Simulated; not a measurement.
Results of a calculation; reference values are marked as such.
Kinetic energies: the exact non-interacting value of the Kohn-Sham orbitals and orbital-free approximations, as 100 (|E| - |E exact|)/|E exact|, negative where the magnitude is too small. Species: Mc [Rn] 5f14 6d10 7s2 7p3; He [He]. Code: a radial shooting solver on a logarithmic mesh with Libxc functionals. Model: non-relativistic Kohn-Sham, exchange-only B88, spin-polarised, spherical densities, point nucleus. Every spin shell is full or empty, so the densities are truly spherical. Functionals are evaluated on that one density, not self-consistently.

functional            Mc       He
exact (hartree)  43584.2  2.86338
Thomas-Fermi       -4.10   -11.44
von Weizsacker    -68.68    0.00
TF + vW           +27.22   +88.56
TF + vW/9          -0.62    -0.33
TF + vW/5          +2.16    +8.56
LC94               +0.04    -0.63
revAPBEK           +0.16    +0.20
Thakkar            -0.88    -0.31
Pearson            -0.74    -5.09
LKT               +13.89   +58.61
PG1               +10.79   +50.90
DePristo-Kress     -0.21    -0.61
Ernzerhof          -0.45    +2.86

Of two timed runs behind this, the shorter took 0.06 s of wall time and the longer 0.38 s, on one thread (processor not recorded).
